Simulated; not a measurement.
Reactions of C$_{2}$H$_{5}$GeN (`C#[C][GeH2][NH2]`).

Program: an electronic-structure code. Geometries: PBE0-D4/def2-TZVP. ΔE: electronic, gas phase. CBS: MP2 limit from def2 TZ/QZ plus the TZ coupled-cluster correction, frozen cores. This one scheme is used for every species. For Ge outer-core shells are correlated without core-valence functions, which leaves a few kJ/mol of doubt a bond. Scalar relativity is left out up to krypton. One conformer a species, not always the lowest.

(1) Order these by ΔE at CCSD(T)/CBS, lowest first. (An estimate is asked.)
A. `C#[C][GeH2][NH2]` → `[GeH3][CH]1C=N1`
B. `C#[C][GeH2][NH2]` + HCl → `C#[C][GeH2][Cl]` + NH₃
C. `C#[C][GeH2][NH2]` + `FCS` → `[NH2][GeH2][S]CF` + `C#C`
D. `C#[C][GeH2][NH2]` → `[CH3][GeH2][C]#N`
E. `C#[C][GeH2][NH2]` → `N=[C]1[CH2][GeH2]1`

Largest T1 diagnostic: 0.013, for `C#C`.

Answers

(1) D (-117.5 kJ/mol), B (-65.5 kJ/mol), C (-36.1 kJ/mol), E (+105.3 kJ/mol), A (+129.4 kJ/mol).

Wall times of runs on species here: PBE0-D4/def2-TZVP vibrational analysis (9 runs), 1.5 s to 4.5 min each. They ran on 2 threads of various AMD EPYC and Arm Neoverse processors (where recorded). Some shared hosts; development build.
